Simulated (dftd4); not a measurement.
C3H12AsIn, triplet, at the geometry of the source list (a higher spin typed on purpose: for a closed-shell molecule this is an excited state); dftd4 with D4 for b3lyp.

The dftd4 input:
```
$ dftd4 mol.xyz --func b3lyp --charge 0 --json dftd4.json --noedisp --grad

# file mol.xyz
17

In     0.06800000     0.43760000     0.80770000
C      2.29200000     0.47700000     0.60500000
H      2.70570000    -0.51210000     0.79990000
H      2.74940000     1.18710000     1.29310000
H      2.54790000     0.77200000    -0.41210000
C     -0.95010000    -1.25880000     1.85050000
H     -1.33480000    -1.93960000     1.09290000
H     -1.78440000    -0.91460000     2.46100000
H     -0.25290000    -1.80350000     2.48470000
C     -1.15000000     2.10770000    -0.04720000
H     -1.97940000     2.37910000     0.60560000
H     -1.55730000     1.77670000    -1.00210000
H     -0.53670000     2.99090000    -0.21900000
As    -0.14720000    -1.12860000    -1.99380000
H      0.74230000    -2.21150000    -2.52250000
H     -0.07770000    -0.45570000    -3.32970000
H     -1.33480000    -1.90360000    -2.47380000
```

The log (banner, timings and long lists left out):

```
                    ____  _____ _____     ____  _  _
      -------------|  _ \|  ___|_   _|---|  _ \| || |------------
     |             | | | | |_    | | ___ | | | | || |_           |
     |             | |_| |  _|   | ||___|| |_| |__   _|          |
     |             |____/|_|     |_|     |____/   |_|            |
     |             ===================================           |
     |            E. Caldeweyher, S. Ehlert & S. Grimme          |
     |          Mulliken Center for Theoretical Chemistry        |
     |                    University of Bonn                     |
      -----------------------------------------------------------

Rational (Becke-Johnson) damping: b3lyp-D4-ATM
---------------------
  s6         1.0000
  s8         2.0293
  s9         1.0000
  a1         0.4087
  a2         4.5381
 alp        16.0000
--------------------

Dispersion energy:      -2.0339273377221E-02 Eh

Gradient norm:           2.3592946999499E-03 Eh/a0
--------------------------------------------------
     #    Z           dE/dx      dE/dy      dE/dz
--------------------------------------------------
     1   49 In    3.621E-05  2.354E-04  4.344E-04
     2    6 C     7.884E-04  1.766E-04  2.190E-04
     3    1 H     1.670E-04  6.098E-05  5.272E-05
     4    1 H     9.905E-05  5.123E-06  1.479E-05
     5    1 H     1.969E-04  5.245E-05  9.819E-05
     6    6 C    -3.265E-04 -4.249E-04  6.344E-04
     7    1 H    -7.244E-05 -7.563E-05  2.194E-04
     8    1 H    -3.030E-05 -7.937E-05  8.645E-05
     9    1 H    -7.576E-05 -6.435E-05  9.801E-05
    10    6 C    -4.037E-04  7.333E-04 -9.055E-06
    11    1 H    -4.270E-05  1.122E-04 -2.026E-05
    12    1 H    -9.456E-05  2.195E-04  5.828E-05
    13    1 H    -8.796E-05  1.133E-04  1.852E-06
    14   33 As   -1.250E-04 -8.318E-04 -1.467E-03
    15    1 H     2.455E-05 -1.012E-04 -1.191E-04
    16    1 H     1.389E-06 -4.180E-05 -1.698E-04
    17    1 H    -5.470E-05 -9.000E-05 -1.319E-04
--------------------------------------------------

Virial:
--------------------------------------------------
      component           x          y          z
--------------------------------------------------
          x       8.255E-03  1.864E-04  3.134E-04
          y       1.864E-04  9.387E-03  2.212E-03
          z       3.134E-04  2.212E-03  1.213E-02
--------------------------------------------------

[Info] Dispersion results written to 'dftd4.txt'
[Info] JSON dump of results written to 'dftd4.json'
```
